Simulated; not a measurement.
The numbers below are computed, except where a source is named.
All-electron atom: Ce3+ in [Kr] 4d10 4f1 5s2 5p5.75 6p0.25 (fractional occupations, a model configuration).

Code: a radial shooting solver on a logarithmic mesh with Libxc functionals. Model: scalar-relativistic Kohn-Sham, Wu-Cohen GGA, spin-unpolarised, spherical densities, point nucleus.

Energy parts (eV):
part                      energy
total                 -241037.92
kinetic                255488.27
electron-nucleus      -582533.87
Hartree                 91657.39
exchange-correlation    -5649.70

Orbitals (lengths in bohr, moments of r in powers of bohr):
| orbital | occ. | eigenvalue (eV) | <r> |
|---|---|---|---|
| 1s | 2 | -40292.17 | 0.02458 |
| 2s | 2 | -6472.674 | 0.1052 |
| 2p | 6 | -5800.407 | 0.09236 |
| 3s | 2 | -1413.477 | 0.2787 |
| 3p | 6 | -1199.663 | 0.2767 |
| 3d | 10 | -895.6628 | 0.2536 |
| 4s | 2 | -305.9416 | 0.6373 |
| 4p | 6 | -236.1207 | 0.6748 |
| 4d | 10 | -135.6109 | 0.7440 |
| 4f | 1 | -30.2560 | 1.050 |
| 5s | 2 | -65.1203 | 1.497 |
| 5p | 5.75 | -47.2227 | 1.704 |
| 5d | 0 | -24.5866 | 2.305 |
| 6s | 0 | -21.2259 | 3.378 |
| 6p | 0.25 | -16.6858 | 3.957 |

The highest occupied level is 6p at -16.686 eV. The configuration is held as typed, so some empty levels lie below it. Summed over all electrons, <r^2> = 41.56 bohr^2, which gives a Langevin (diamagnetic) susceptibility term of -32.9 x 10^-6 cm^3/mol. The density falls to 0.001 e/bohr^3 at r = 3.66 bohr.

The calculation behind this took 0.22 s of wall time on one thread (processor not recorded).
